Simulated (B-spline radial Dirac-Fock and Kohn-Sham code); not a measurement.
## X-ray scattering factor of Pu³⁵⁺

System: Pu³⁵⁺ in the configuration [Kr] 4d10 4f13.

Input file task.json (cfg lists n, l and occupation; rrms is the nuclear radius in fm):

```json
{"items": [{
  "Z": 94,
  "q": 35,
  "cfg": [[1, 0, 2], [2, 0, 2], [2, 1, 6], [3, 0, 2], [3, 1, 6], [3, 2, 10], [4, 0, 2], [4, 1, 6], [4, 2, 10], [4, 3, 13]],
  "A": 244,
  "rrms": 5.8948,
  "do": ["scatter"],
  "s": [0.0, 0.04, 0.05, 0.07, 0.09, 0.11, 0.14, 0.18, 0.24, 0.3, 0.39, 0.5, 0.64, 0.82, 1.05, 1.34, 1.72, 2.2, 2.82, 3.61, 4.63, 5.93, 7.6],
  "pz": [0, 0.1, 0.2, 0.3, 0.4, 0.5, 0.6, 0.8, 1.0, 1.2, 1.4, 1.6, 1.8, 2.0, 2.5, 3.0, 4.0, 5.0, 7.0, 10.0, 15.0, 20.0, 30.0, 40.0, 60.0, 100.0],
  "hv_scatter": [2000, 10000, 17479.3, 20000, 30000, 50000, 100000, 1000000]
}]}
```

Run with: `python xray_run.py task.json out`

Calculated with a radial atomic solver, using relativistic Hartree-Fock (Dirac-Fock) wave functions, averaged over the configuration. f₀ is the Fourier transform of the spherical electron density, S the Waller-Hartree incoherent function, and s = sin θ/λ. The electron scattering factor follows from the Mott-Bethe formula f_e = 0.023934 Å⁻¹·(Z − f₀)/s².

| s (Å⁻¹) | f₀ | S | f_e (Å) |
| --- | --- | --- | --- |
| 0 | 59.000 | 0.000 | – |
| 0.04 | 58.951 | 0.035 | 524.296 |
| 0.05 | 58.923 | 0.054 | 335.816 |
| 0.07 | 58.849 | 0.106 | 171.696 |
| 0.09 | 58.750 | 0.175 | 104.157 |
| 0.11 | 58.627 | 0.261 | 69.968 |
| 0.14 | 58.398 | 0.422 | 43.474 |
| 0.18 | 58.010 | 0.692 | 26.586 |
| 0.24 | 57.256 | 1.214 | 15.268 |
| 0.3 | 56.309 | 1.865 | 10.023 |
| 0.39 | 54.556 | 3.052 | 6.207 |
| 0.5 | 51.955 | 4.778 | 4.025 |
| 0.64 | 48.103 | 7.263 | 2.682 |
| 0.82 | 42.672 | 10.651 | 1.827 |
| 1.05 | 35.746 | 14.881 | 1.265 |
| 1.34 | 28.183 | 19.681 | 0.877 |
| 1.72 | 21.225 | 25.058 | 0.589 |
| 2.2 | 16.443 | 30.813 | 0.384 |
| 2.82 | 13.322 | 36.806 | 0.243 |
| 3.61 | 10.365 | 42.149 | 0.154 |
| 4.63 | 7.344 | 46.528 | 0.097 |
| 5.93 | 5.359 | 50.102 | 0.060 |
| 7.6 | 4.269 | 52.968 | 0.037 |

f₀ starts at the number of electrons, 59, and has fallen to half at s ≈ 1.29 Å⁻¹. The sum of ⟨r²⟩ over the electrons is 4.198 bohr². For an ion f_e diverges as s goes to zero, because of the net charge.
